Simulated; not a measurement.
Species: neutral copernicium. Configuration: [Hg] 5f14 6p4 6d10 7s2 6f2 (a chosen configuration; the ground configuration is not known). Calculated with a radial shooting solver on a logarithmic mesh with Libxc functionals: scalar-relativistic Kohn-Sham, MS2 meta-GGA, spin-polarised, spherical densities, finite nucleus; open shells are filled with parallel spins first (spin-orbit coupling, left out, can overturn this in heavy ions); meta-GGA in the generalised Kohn-Sham scheme; Fermi nuclear charge, rms radius 6.07 fm (estimated from 0.836 A^(1/3) + 0.57 fm).

Unscreened Slater integrals over Kohn-Sham orbitals (cm^-1). They are taken over the spin-up orbitals. Empty in this configuration: 7p.

\begin{tabular}{lr}
integral & value \\ \hline
F0(6f,6f) & 19553 \\
F2(6f,6f) & 10345 \\
F4(6f,6f) & 6785.0 \\
F6(6f,6f) & 4981.4 \\
F0(6f,7s) & 25342 \\
G3(6f,7s) & 714.23 \\
F0(6f,6d) & 25421 \\
F2(6f,6d) & 1819.2 \\
F4(6f,6d) & 480.34 \\
G1(6f,6d) & 512.85 \\
G3(6f,6d) & 302.95 \\
G5(6f,6d) & 210.87 \\
F0(6f,6p) & 25456 \\
F2(6f,6p) & 1032.5 \\
G2(6f,6p) & 101.18 \\
G4(6f,6p) & 70.282 \\
F0(6f,7p) & 25104 \\
F2(6f,7p) & 5149.5 \\
G2(6f,7p) & 2240.0 \\
G4(6f,7p) & 1448.3 \\
F0(7s,7s) & 91376 \\
F0(7s,6d) & 102950 \\
G2(7s,6d) & 34454 \\
F0(7s,6p) & 109890 \\
G1(7s,6p) & 13155 \\
F0(7s,7p) & 73746 \\
G1(7s,7p) & 37641 \\
F0(6d,6d) & 126290 \\
F2(6d,6d) & 67829 \\
F4(6d,6d) & 45799 \\
F0(6d,6p) & 143060 \\
F2(6d,6p) & 71669 \\
G1(6d,6p) & 81164 \\
G3(6d,6p) & 51444 \\
F0(6d,7p) & 78325 \\
F2(6d,7p) & 27866 \\
G1(6d,7p) & 12446 \\
G3(6d,7p) & 10121 \\
F0(6p,6p) & 171960 \\
F2(6p,6p) & 94593 \\
F0(6p,7p) & 81154 \\
F2(6p,7p) & 20193 \\
G0(6p,7p) & 3116.8 \\
G2(6p,7p) & 4403.0 \\
F0(7p,7p) & 64586 \\
F2(7p,7p) & 35372 \\
\end{tabular}

Derived for the open shells (J is the average intra-shell exchange parameter used in DFT+U). 6p: J = F2/5 = 18920 cm^-1. 6f: F4/F2 = 0.656, F6/F2 = 0.482, J = (286 F2 + 195 F4 + 250 F6)/6435 = 858.9 cm^-1.

The calculation behind this needed 0.47 s of wall time on one thread (processor not recorded).
